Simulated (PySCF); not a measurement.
All values below come from PBE-D3(BJ)/def2-TZVP // PBE-D3(BJ)/def2-SVP (PySCF). Isolated molecules, 0 K electronic values unless said otherwise. One relaxed conformer stands for a flexible species; it need not be the lowest. 

Reference species (SMILES): `[SiH3]c1c(S)ccc2cccnc12` (C–C–S–H torsion 0°) (neutral, multiplicity 1).

* **HOMO**: -5.51 eV
* **LUMO**: -2.75 eV

Changed species: `[SiH3]c1cc(S)cc2cccnc12` (C–C–S–H torsion 0°).

**Question.** What does the change do to the HOMO and LUMO?

**Answer.** the HOMO falls by 0.02 eV, to -5.53 eV; the LUMO stays essentially unchanged.
